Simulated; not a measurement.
Values are calculated unless marked as measured or tabulated.
All-electron atom: Ag in [Kr] 4d10 5s1. Code: a radial shooting solver on a logarithmic mesh with Libxc functionals. Model: Dirac Kohn-Sham, PBEsol, spin-unpolarised, spherical densities, finite nucleus; Fermi nuclear charge, rms radius 4.5454 fm.

X-ray form factor f0, the Fourier transform of the density (f0(0) = 47):

sin(theta)/lambda (1/angstrom)  f0 (electrons)
0.05                                    46.150
0.1                                     43.962
0.15                                    41.107
0.2                                     38.073
0.25                                    35.118
0.3                                     32.375
0.4                                     27.731
0.5                                     24.225
0.6                                     21.637
0.8                                     18.054
1                                       15.288
1.25                                    12.217
1.5                                      9.691
2                                        6.663

Run time: the calculation behind this took 0.12 s of wall time on one thread (processor not recorded).
